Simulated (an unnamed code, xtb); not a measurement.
**Two isomers of C3H4BClN2**

We compare X, `Bn1ccc(Cl)n1`, a singlet, with Y, `Bn1cc(Cl)cn1`, a singlet. Both are isolated molecules in the gas phase, relaxed with PBE-D3(BJ)/def2-SVP; the shapes shown needn't be the lowest conformers.

X (Å):

```xyz
11

C    -1.3674   -0.0597   -1.4463
C    -0.2922    0.2095   -2.2562
C     0.1286   -1.0940   -2.7004
B    -2.5555   -2.1721   -0.7159
Cl    1.4513   -1.4056   -3.7546
N    -1.5510   -1.4425   -1.4292
N    -0.6094   -2.0742   -2.2167
H    -2.5728   -3.3747   -0.8112
H    -3.3321   -1.5177   -0.0542
H    -2.0302    0.5973   -0.8726
H     0.1515    1.1759   -2.5130
```

Y (Å):

```xyz
11

C    -0.6405   -1.1760   -0.8958
C     0.2255   -0.3108   -1.5285
C    -0.4095    0.0133   -2.7788
B    -2.8910   -2.1505   -1.5320
Cl    1.7416    0.2689   -0.9637
N    -1.7284   -1.3421   -1.7481
N    -1.5705   -0.6021   -2.9049
H    -2.9449   -2.7656   -0.4893
H    -3.7385   -2.1714   -2.3906
H    -0.5817   -1.6827    0.0723
H    -0.0305    0.6776   -3.5665
```

Energies in hartree; the thermal terms are from GFN2-xTB frequencies at re-optimised GFN2-xTB minima (ideal gas, soft modes damped towards free rotors, one conformer each, 298.15 K, 1 atm) and include the zero-point energy:

```
                              X           Y
E, CCSD(T)/def2-SVP  −709.673004  −709.670060
    E, MP2/def2-SVP  −709.593528  −709.590225
  E, MP2/def2-TZVPP  −710.260834  −710.257060
  zero-point energy     0.071014     0.071031
       H(298 K) − E     0.078229     0.078280
       G(298 K) − E     0.040563     0.040518
```

Question: Correct the CCSD(T) difference for the basis set by the MP2 change, then work out ΔE, ΔE₀, ΔH and ΔG for X → Y in kJ/mol (1 Eh = 2625.50 kJ/mol) and the equilibrium ratio [Y]/[X].

Answer: 1. Differences Y − X: CCSD(T) +0.002944, MP2 in the small set +0.003303, MP2 in the large set +0.003774 Eh.
2. ΔE = +0.002944 + (+0.003774 − (+0.003303)) = +0.003415 Eh = +8.97 kJ/mol.
3. ΔE₀ = ΔE + ΔZPE = +0.003415 + (+0.000017) Eh = +9.01 kJ/mol.
4. ΔH = ΔE + (+0.000051) Eh = +9.10 kJ/mol.
5. ΔG = ΔE + (−0.000045) Eh = +8.85 kJ/mol, so ΔS = (ΔH − ΔG)/T = +0.8 J/(mol K).
6. kT = 0.9442 mEh, so K = [Y]/[X] = exp(−ΔG/kT) = exp(−3.57) ≈ 0.028.

Structure X is favoured at this temperature. An error of 4 kJ/mol in ΔG would change K by a factor of 5. HF/STO-3G found them nearly level. Mirror images and further conformers aren't counted.

As drawn, both hold the same kinds of bond in the same numbers.

Other levels gave ΔE = +4.3 (GFN2-xTB); +1.7 (HF/STO-3G, GFN2-xTB geometries); +9.8 (r2SCAN-D4/def2-SVP, GFN2-xTB geometries); +8.9 (PBE-D3(BJ)/def2-SVP); +8.9 (HF/def2-SVP); +8.7 (MP2/def2-SVP); +7.7 (CCSD(T)/def2-SVP) kJ/mol. The correlated steps freeze 11 core orbitals. Programs: unnamed code, xtb 6.7.1.

Wall time of the runs with 11 atoms in the input: unnamed code (10 runs), 0.42 to 23 s each. They ran on 2 threads of Intel Xeon Platinum 8259CL (Skylake/Cascade Lake). The times give a sense of scale. The hosts were shared, so the times are rough. The unnamed code was a development build.
